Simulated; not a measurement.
C4HCoO4, singlet, geometry from GFN2-xTB (such geometries of metal compounds can be far from the true shape). Base run: PBE/def2-SV(P).

Here is a job for the program.
Input:
```yaml
crystal:
  periodic: [false, false, false]
  atoms:
    - {symbol: Co, position_ang: [0.16866841, -0.21594632, 0.06853971]}
    - {symbol: O, position_ang: [2.11576714, 0.29848456, -2.06833429]}
    - {symbol: C, position_ang: [1.35421924, 0.10880843, -1.24378571]}
    - {symbol: O, position_ang: [0.72658796, 0.75338840, 2.78353125]}
    - {symbol: C, position_ang: [0.50304980, 0.38753436, 1.72901993]}
    - {symbol: O, position_ang: [-1.56131369, 1.99895132, -0.63445186]}
    - {symbol: C, position_ang: [-0.88158165, 1.12868977, -0.35823750]}
    - {symbol: O, position_ang: [-1.88689263, -2.27515241, -0.32693741]}
    - {symbol: C, position_ang: [-1.09826619, -1.46809481, -0.17680757]}
    - {symbol: H, position_ang: [1.02823552, -1.31645086, 0.41783143]}
basis:
  gaussian:
    orbitals: def2-SV_P_.json
hamiltonian:
  xc: pbe
```
The basis file holds def2-SV(P) in the JSON format of the Basis Set Exchange.

Each row names what was changed in the base input (with any setting that the change needs).

| change | ΔE vs base (eV) | <S^2> |
|---|---|---|
| base | 0.00 | 0.000 |
| reference = unrestricted | 0.00 | 0.000 |
| charge = -1; multiplicity = 2 | 0.80 | 0.753 |
| charge = 0; multiplicity = 5 | 8.19 | 6.014 |
| charge = 1; multiplicity = 2 | 9.17 | 0.756 |
| charge = 0; multiplicity = 3 | 4.07 | 2.011 |
| charge = 2; multiplicity = 1 | 25.50 | 0.000 |
| charge = 1; multiplicity = 4 | 13.54 | 3.762 |

All states are at the same geometry, so the differences are vertical. Another spin state of an ion may lie lower. Anions depend strongly on diffuse functions, and one that lies above the neutral species isn't bound at this level. A row whose <S^2> is well above S(S+1) is a mixture of spin states.
